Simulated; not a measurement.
Predict a relaxed structure of Co2(CO)6(mu-MeCCtBu) (C₁₃H₁₂Co₂O₆), charge 0, singlet, at r2SCAN-D4/def2-SVP.


```xyz
33

Co    0.797    1.389   -0.968
C     0.416    1.038   -2.678
O     0.183    0.797   -3.777
C     2.349    2.293   -0.921
O     3.327    2.890   -0.841
C    -0.331    2.696   -0.657
O    -1.060    3.569   -0.477
Co    1.519   -0.904   -0.572
C     0.805   -1.850   -1.923
O     0.346   -2.496   -2.755
C     1.802   -2.153    0.629
O     1.997   -2.952    1.434
C     3.202   -0.547   -1.051
O     4.280   -0.311   -1.372
C     0.984    0.457    0.741
C     1.482    0.846    2.082
C    -0.102   -0.008    0.085
C    -1.531   -0.423    0.324
C    -1.532   -1.839    0.929
C    -2.336   -0.420   -0.980
C    -2.164    0.551    1.334
H     0.888    1.686    2.479
H     1.388    0.005    2.791
H     2.537    1.156    2.058
H    -2.562   -2.135    1.186
H    -1.130   -2.575    0.216
H    -0.924   -1.883    1.847
H    -2.389    0.594   -1.407
H    -3.364   -0.769   -0.797
H    -1.880   -1.082   -1.732
H    -1.615    0.544    2.289
H    -3.206    0.257    1.538
H    -2.176    1.582    0.949
```
 This is one stationary point.

The restricted singlet is unstable towards broken spin symmetry in Hartree–Fock (as tested in another run); at r2SCAN-D4/def2-SVP this wasn't settled.

Run time: the r2SCAN-D4/def2-SVP relaxation behind this (33 atoms in its input) took 81 s of wall time on one NVIDIA H100 GPU, with 2 threads of AMD EPYC 7R13. Command: `dft run in.yaml --threads 2 --pin off --events-out ev --progress --plain --max-ram 32768MiB --backend cuda --devices 0, --max-vram 18GiB`. The host and GPU were shared with other jobs. The program was a development build.
